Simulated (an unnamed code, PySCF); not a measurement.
Here is a job for PySCF.
```python
from pyscf import gto, scf, dft

mol = gto.Mole()
mol.atom = '''
    C     1.497400    0.210700    0.264200
    C     0.093400    0.382000   -0.303400
    O    -0.622000    1.416100    0.347900
    C    -0.719300   -0.918800   -0.221100
    O    -2.000200   -0.747600   -0.768800
    H     2.036800    1.152300    0.207500
    H     1.448400   -0.104700    1.305700
    H     2.040100   -0.541100   -0.300400
    H     0.141200    0.702500   -1.349600
    H    -0.595600    1.252100    1.298300
    H    -0.232700   -1.716000   -0.785600
    H    -0.795300   -1.230700    0.835300
    H    -2.292100    0.143300   -0.529900
'''
mol.basis = 'def2-svp'
mol.charge = -1
mol.spin = 1
mol.verbose = 4
mol.build()

mf = dft.UKS(mol)
mf.xc = 'pbe'
mf.grids.atom_grid = (99, 590)
mf.grids.prune = None
mf.kernel()
```

Q: Give the equivalent unnamed-code input.

A: This is not unique; one that fits is 
Unnamed-code input:
```yaml
crystal:
  periodic: [false, false, false]
  atoms:
    - {symbol: C, position_ang: [1.49740000, 0.21070000, 0.26420000]}
    - {symbol: C, position_ang: [0.09340000, 0.38200000, -0.30340000]}
    - {symbol: O, position_ang: [-0.62200000, 1.41610000, 0.34790000]}
    - {symbol: C, position_ang: [-0.71930000, -0.91880000, -0.22110000]}
    - {symbol: O, position_ang: [-2.00020000, -0.74760000, -0.76880000]}
    - {symbol: H, position_ang: [2.03680000, 1.15230000, 0.20750000]}
    - {symbol: H, position_ang: [1.44840000, -0.10470000, 1.30570000]}
    - {symbol: H, position_ang: [2.04010000, -0.54110000, -0.30040000]}
    - {symbol: H, position_ang: [0.14120000, 0.70250000, -1.34960000]}
    - {symbol: H, position_ang: [-0.59560000, 1.25210000, 1.29830000]}
    - {symbol: H, position_ang: [-0.23270000, -1.71600000, -0.78560000]}
    - {symbol: H, position_ang: [-0.79530000, -1.23070000, 0.83530000]}
    - {symbol: H, position_ang: [-2.29210000, 0.14330000, -0.52990000]}
basis:
  gaussian:
    orbitals: def2-SVP
hamiltonian:
  xc: pbe
total_charge: -1
magnetization: {spin_polarized: true, initial_magnetization: 1}
accuracy: high
```

Both were run: PySCF gave -268.937644 Eh and the unnamed code -268.937642 Eh, 0.003 mEh apart.
